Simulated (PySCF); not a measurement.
PySCF 2.14 output of an unrestricted PBEsol calculation on a single atom or ion in ANO-RCC-VTZP (9s8p5d3f2g, 97 functions), with scalar relativity by spin-free X2C-1e:

```
SCF conv_tol = 1e-09
number electrons alpha = 45  beta = 43
    J. P. Perdew, A. Ruzsinszky, G. I. Csonka, O. A. Vydrov, G. E. Scuseria, L. A. Constantin, X. Zhou, and K. Burke.,  Phys. Rev. Lett. 100, 136406 (2008)
    J. P. Perdew, A. Ruzsinszky, G. I. Csonka, O. A. Vydrov, G. E. Scuseria, L. A. Constantin, X. Zhou, and K. Burke.,  Phys. Rev. Lett. 100, 136406 (2008)
cycle= 1 E= -24973.4503417583  delta_E= -0.00937  |g|= 0.0318  |ddm|= 0.192
cycle= 2 E= -24973.4505941756  delta_E= -0.000252  |g|= 0.0244  |ddm|= 0.0405
cycle= 3 E= -24973.4507841709  delta_E= -0.00019  |g|= 0.000804  |ddm|= 0.0148
cycle= 4 E= -24973.4507845861  delta_E= -4.15e-07  |g|= 5.31e-05  |ddm|= 0.00125
cycle= 5 E= -24973.4507845882  delta_E= -2.04e-09  |g|= 6.91e-06  |ddm|= 6.69e-05
cycle= 6 E= -24973.4507845882  delta_E= -4.73e-11  |g|= 9.88e-07  |ddm|= 8.15e-06
converged SCF energy = -24973.4507845882  <S^2> = 2.0000166  2S+1 = 3.0000111
```

The run itself started from symmetry-adapted Hartree-Fock orbitals and held the occupation by maximum overlap, on a logarithmic radial grid, so the iterations belong to that start.

Q: Which element, charge and spin multiplicity is this?

A: Ra (radium, neutral), multiplicity 3; the state was [Rn] 7p2, high-spin 3P determinant (an excited configuration).

Spin-orbit coupling is strong in this species (close to jj coupling), so the high-spin LS determinant is a model state, not a physical level.
